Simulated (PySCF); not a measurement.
Am⁵⁰⁺: ionisation energy

Am⁵⁰⁺ [Kr] 4d9 [4d3/2^4 4d5/2^5, M_J = 5/2] → Am⁵¹⁺ [Kr] 4d8 [4d3/2^4 4d5/2^4, M_J = 4], as a difference of total energies. Computed with PySCF 2.14 in an uncontracted even-tempered set (16 s from 7.4 bohr⁻², ratio 2.8; 14 p from 9.6 bohr⁻², ratio 2.8; 9 d from 9.6 bohr⁻², ratio 2.8; 3 f from 42 bohr⁻², ratio 3), with the two-component X2C-1e Hamiltonian. Correlated levels: [Ar] 3d10 frozen; the 90 highest virtual spinors dropped. "Screened" scales the spin-orbit matrix elements by Boettger's factors to mimic the two-electron term; Breit and QED terms are absent.

```tsv
method	ionisation energy (eV)
GHF (spin-free)	2972.0
GMP2 (spin-free)	2972.5
GHF (screened spin-orbit)	2945.2
GMP2 (screened spin-orbit)	2945.6
```

Breit and QED terms and the two-electron picture change are absent.

The spin-free rows relax to the high-spin LS determinant and lack the spin-orbit shift.

The labels give the starting determinants; with spin-orbit coupling the two ends relaxed to ⟨J²⟩ = 8.75, ⟨L²⟩ = 6.27, ⟨S²⟩ = 1.02 and ⟨J²⟩ = 20.00, ⟨L²⟩ = 13.53, ⟨S²⟩ = 1.96.

For comparison: 2946 ± 4 eV (theoretical estimate listed by NIST; NIST Atomic Spectra Database, ionization energies).
